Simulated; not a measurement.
Reaction (substitution at a C–B bond): `CC(F)[BH][AlH2]` + `C#CO` → `C#COC(C)F` + `[BH2][AlH2]`

Isolated molecules relaxed with PBE0-D4/def2-TZVP; ΔE leaves out vibrations. CCSD(T)/CBS adds triple-zeta CCSD(T) − MP2 to the extrapolated MP2 energy (def2 sets, frozen cores). This one scheme is used for every species. Functionals use def2-TZVPP. B3LYP here is the variant with VWN-RPA as its local correlation; programs differ in this. One conformer a species, not always the lowest. Close contacts that the SMILES don't draw, and that count in the energies: Al···F 2.07 Å in `CC(F)[BH][AlH2]`.

```
             level  ΔE (kJ/mol)  difference from CCSD(T)/CBS
            PBE-D4         71.7                          4.6
         r2SCAN-D4         70.8                          3.7
           PBE0-D4         66.3                         -0.8
          B3LYP-D4         63.7                         -3.4
           ωB97X-V         61.7                         -5.4
           ωB97M-V         70.0                          2.9
            B2PLYP         61.7                         -5.4
               PBE         69.9                          2.8
            r2SCAN         70.5                          3.4
              PBE0         64.8                         -2.3
             B3LYP         60.5                         -6.6
     HF/def2-TZVPP         35.9                        -31.2
    MP2/def2-TZVPP         63.4                         -3.7
SCS-MP2/def2-TZVPP         57.2                         -9.9
   CCSD/def2-TZVPP         57.8                         -9.3
CCSD(T)/def2-TZVPP         61.0                         -6.1
     HF/def2-QZVPP         36.4                        -30.7
    MP2/def2-QZVPP         67.0                         -0.1
SCS-MP2/def2-QZVPP         61.0                         -6.1
      HF/CBS(def2)         36.5                        -30.6
     MP2/CBS(def2)         69.4                          2.3
    CCSD/CBS(def2)         63.9                         -3.2
       CCSD(T)/CBS         67.1                            0
```

Largest T1 diagnostic among the species: 0.013.

In def2-TZVPP, CCSD(T) changes the Hartree–Fock value by +25.1 kJ/mol (the triples alone add +3.2 kJ/mol) and MP2 changes it by +27.4 kJ/mol. The D4 term adds +3.2 kJ/mol with B3LYP and +1.6 kJ/mol with PBE0; it sums over pairs of atoms, weighted by their polarisabilities, and B3LYP, whose exchange is more repulsive, gets the larger term. From PBE to PBE0 (25 % exact exchange), in def2-TZVPP and without D4, ΔE moves by −5.1 kJ/mol.

CCSD(T)/CBS has its own doubt, a few kJ/mol and more with outer-core shells, so smaller differences from it don't rank the levels.

Wall times of runs on species here (5 to 12 atoms): PBE-D4/def2-TZVPP single point (4 runs), 0.5 to 2.9 s each on 2 to 4 threads; B97M-V/def2-TZVPP single point (3 runs), 1.4 to 7.5 s each on 2 to 4 threads; r2SCAN-D4/def2-TZVPP single point (4 runs), 1 to 4.3 s each on 2 to 4 threads; PBE0-D4/def2-TZVP relaxation (4 runs), 3.5 to 31 s each on 2 to 4 threads; MP2/def2-QZVPP single point (2 runs), 20 to 30 s each on 4 threads; CCSD(T)/def2-QZVPP single point (2 runs), 33 s to 3.7 min each on 2 to 4 threads. They ran on various AMD EPYC, Arm Neoverse and Intel Xeon processors. The hosts were shared with other jobs. The program was a development build.
